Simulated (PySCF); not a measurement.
A PySCF script (with the pyscf-properties extension) for the NMR shieldings of C₂H₁₁AsB₂O, on a GFN2-xTB geometry:

```python
import basis_set_exchange as bse
import numpy as np
from pyscf import gto, dft
from pyscf.prop import nmr

atoms = """
C    -1.912068   -0.006414    0.753499
B    -1.620621    0.517556   -0.687791
C    -0.234608    0.249915   -1.398926
O     0.666568   -0.574238   -0.670272
B     0.974277   -1.812130   -1.001539
As    1.537907    0.953250    1.493355
H    -2.939443   -0.332730    0.902742
H    -1.239045   -0.800330    1.073252
H    -1.758884    0.829622    1.442287
H    -2.405694    1.155724   -1.277251
H    -0.383418   -0.166078   -2.404148
H     0.270753    1.217284   -1.537222
H     1.705962   -2.370442   -0.275320
H     0.547542   -2.329120   -1.975450
H     2.314136    1.500017    2.673820
H     1.639283   -0.404510    2.094333
H     2.830354    0.737606    0.784722
"""
names = dict.fromkeys(["C", "B", "O", "As", "H"], "pcSseg-1")
basis = {el: gto.basis.parse(bse.get_basis(n, elements=[el], fmt="nwchem")) for el, n in names.items()}
mol = gto.M(atom=atoms, basis=basis, charge=0, verbose=0)
mf = dft.RKS(mol, xc="PBE0")
mf.grids.level = 2
mf.grids.alignment = dft.numint.BLKSIZE   # the property module wants whole blocks of grid points
mf.conv_tol = 1e-9
mf.kernel()

calc = nmr.RKS(mf)   # GIAO
C = mf.mo_coeff
Co = C[:, mf.mo_occ > 0]
resp = mf.gen_response(singlet=True, hermi=2)
def vind(x):   # induced exchange potential for any number of trial vectors
    d = np.einsum("pi,xij,qj->xpq", C, 2 * x.reshape(-1, C.shape[1], Co.shape[1]), Co, optimize=True)
    return np.einsum("xpq,pi,qj->xij", resp(d - d.transpose(0, 2, 1)), C, Co, optimize=True).ravel()
mo1, _ = nmr.rhf.solve_mo1(calc, with_cphf=vind)
sigma = calc.kernel(mo1)
for i, s in enumerate(sigma):   # ppm
    print("%2d %-2s %9.2f" % (i, mol.atom_pure_symbol(i), np.trace(s) / 3))
```

Question: What does it print?

Answer: 
```
 0 C     172.20
 1 B      12.16
 2 C     103.77
 3 O     102.14
 4 B      55.98
 5 As   1956.71
 6 H      30.45
 7 H      29.82
 8 H      30.81
 9 H      23.88
10 H      26.83
11 H      26.59
12 H      26.70
13 H      26.56
14 H      29.63
15 H      29.47
16 H      29.57
```

These numbers come from an equivalent density-fitted implementation of the same equations, which agrees with the script to about 0.01 ppm for H and up to a few tenths of a ppm for heavy atoms, so last digits may differ.

Relativistic effects, spin–orbit coupling among them, are left out; they matter for As and for the light atoms bonded to it.

Size and cost of the density-fitted run: 181 basis functions, 37 s wall time on 1 thread of an Arm Neoverse V1, shared host; peak memory 0.93 GiB.
